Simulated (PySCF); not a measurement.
The same groups moved round the core (n-butane trifluoromethyl+silyl). Gas-phase values, no solvent. One relaxed conformer stands for each flexible species; it need not be the lowest. Strings in code marks are SMILES.

The vertical ionisation energy (Delta-SCF) from two functionals at the same geometries (B3LYP-D3(BJ)/def2-SVP), both in PySCF: PBE-D3(BJ)/def2-TZVP and M06-2X/def2-TZVP. Delta-SCF ions had no search for a lower state. 

```tsv
species	M06-2X/def2-TZVP (eV)
`FC(F)([C@@H]([C@@H](C)[SiH3])C)F` (C–C–C–Si torsion 71°)	10.60
`C[C@@H]([SiH3])CCC(F)(F)F` (Si–C–C–C torsion -63°, C–C–C–C torsion -176°)	10.54
`[SiH3][C@](C(F)(F)F)(C)CC` (C–C–C–Si torsion 56°)	10.72
`C(C)[C@H](CC(F)(F)F)[SiH3]` (C–C–C–Si torsion -63°, Si–C–C–C torsion -64°)	10.60
`CCC[C@@H]([SiH3])C(F)(F)F` (C–C–C–C torsion 176°, C–C–C–Si torsion 59°)	11.12
`FC(F)(F)CCCC[SiH3]`	10.80
```

Question: What does PBE-D3(BJ)/def2-TZVP give for each?

Answer: 
- `FC(F)([C@@H]([C@@H](C)[SiH3])C)F` (C–C–C–Si torsion 71°): 10.00
- `C[C@@H]([SiH3])CCC(F)(F)F` (Si–C–C–C torsion -63°, C–C–C–C torsion -176°): 9.99
- `[SiH3][C@](C(F)(F)F)(C)CC` (C–C–C–Si torsion 56°): 10.11
- `C(C)[C@H](CC(F)(F)F)[SiH3]` (C–C–C–Si torsion -63°, Si–C–C–C torsion -64°): 10.03
- `CCC[C@@H]([SiH3])C(F)(F)F` (C–C–C–C torsion 176°, C–C–C–Si torsion 59°): 10.30
- `FC(F)(F)CCCC[SiH3]`: 10.07
Over these rows, drawn at random from the members with no instability flagged (it was tested for open shells, ions and some series alone), PBE minus M06-2X: mean -0.64 eV, from -0.82 eV to -0.55 eV.
